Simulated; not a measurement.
The numbers below are computed, except where a source is named.
Task: The mean radii <r> (bohr) of the occupied orbitals of an atom or ion are listed with their occupations. Level of theory: Dirac Kohn-Sham, PBE, spin-unpolarised, spherical densities, finite nucleus; Fermi nuclear charge, rms radius of each element as measured or else 0.836 A^(1/3) + 0.57 fm (a radial shooting solver on a logarithmic mesh with Libxc functionals).

| orbital | occ. | <r> |
|---|---|---|
| 1s1/2 | 2 | 0.01143 |
| 2s1/2 | 2 | 0.04704 |
| 2p1/2 | 2 | 0.03733 |
| 2p3/2 | 4 | 0.04918 |
| 3s1/2 | 2 | 0.1234 |
| 3p1/2 | 2 | 0.1149 |
| 3p3/2 | 4 | 0.1361 |
| 3d3/2 | 4 | 0.1165 |
| 3d5/2 | 6 | 0.1225 |
| 4s1/2 | 2 | 0.2656 |
| 4p1/2 | 2 | 0.2620 |
| 4p3/2 | 4 | 0.3018 |
| 4d3/2 | 4 | 0.2946 |
| 4d5/2 | 6 | 0.3058 |
| 4f5/2 | 6 | 0.2872 |
| 4f7/2 | 8 | 0.2925 |
| 5s1/2 | 2 | 0.5357 |
| 5p1/2 | 2 | 0.5495 |
| 5p3/2 | 4 | 0.6315 |
| 5d3/2 | 4 | 0.6835 |
| 5d5/2 | 6 | 0.7105 |
| 6s1/2 | 2 | 1.146 |
| 6p1/2 | 2 | 1.246 |
| 6p3/2 | 4 | 1.465 |
| 5f5/2 | 5.14286 | 0.9160 |
| 5f7/2 | 6.85714 | 0.9390 |

Name the element and its charge. Open shells, if any, are shared by 2j + 1.

Result: Z = 103, lawrencium, charge +5: Lr5+ in [Rn] 5f12. The 1s radius gives Z: for a bare nucleus <r> = (2 gamma + 1)/(2Z) with gamma = sqrt(1 - (Z/c)^2), 0.01126 bohr for Z = 103, and screening makes it slightly larger (0.01143 here). The occupations add up to 98, and the charge is Z minus that.

Time and hardware: the run behind this took 0.25 s (wall time) on one thread (processor not recorded).
